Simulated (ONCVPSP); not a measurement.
## thorium (Th), ONCV: configuration errors across variants

Th (Z = 90), optimised norm-conserving Vanderbilt (ONCV), made with ONCVPSP 4.0.1 (PBE, scalar-relativistic). Core [Xe] 4f14 5d10, reference 6s2 6p6 6d2 7s2. Waves: 6s+7s: rc 2.80 bohr, ncon 3, nbas 7, qcut 5.1 1/bohr, 2 projectors; 6p: rc 2.50 bohr, ncon 4, nbas 8, qcut 4.4 1/bohr, 2 projectors, debl 1.9 Ha; 6d: rc 3.90 bohr, ncon 4, nbas 9, qcut 3.6 1/bohr, 2 projectors, debl 3.1 Ha; f scattering state at 0.39 Ha: rc 4.10 bohr, ncon 4, nbas 9, qcut 2.9 1/bohr, 2 projectors, debl 2.6 Ha. Local part: polynomial inside 1.80 bohr (lpopt 5, dvloc0 -1 Ha). Core correction: none.

In the f channel the program set the typed energies aside and used -0.140, 2.460 Ha.

All-electron excitation energies from the reference (eV): (1) 6s2 6p6 6d2 7s1 6.886; (2) 6s2 6p6 6d2 7s0 19.070; (3) 6s2 6p6 6d1 7s0 37.888; (4) 6s1 6p6 6d2 7s2 50.841.

1 further variants failed, have other tests or another functional or relativity, and are left out.

Errors AE − PS in meV (a dash: test not solved or not reliable):

```tsv
change	(1)	(2)	(3)	(4)	bound ghosts	GHOST(+) flags above zero
base	-4.1	-16	-1.9	-225	none	s, p, d, f
local potential polynomial inside 1.80 bohr (lpopt 5, dvloc0 2 Ha)	-4.1	-16	-2.0	-240	none	s, f
f: rc 4.94	-4.1	-16	-1.9	-225	none	s, p, d
s: qcut 3.7; p: qcut 3.2; d: qcut 2.6; f: qcut 2.1	-29	-166	-186	-460	none	s, p, d, f
```

Question: Give the same row for: p: nbas 7.

Answer: -4.1, -17, -2.0, -227; bound ghosts: none; GHOST(+) flags above zero: s, p, d, f.

Time and hardware: 4 timed runs behind this needed 5.5 to 5.7 s of wall time each, on one thread (processor not recorded).
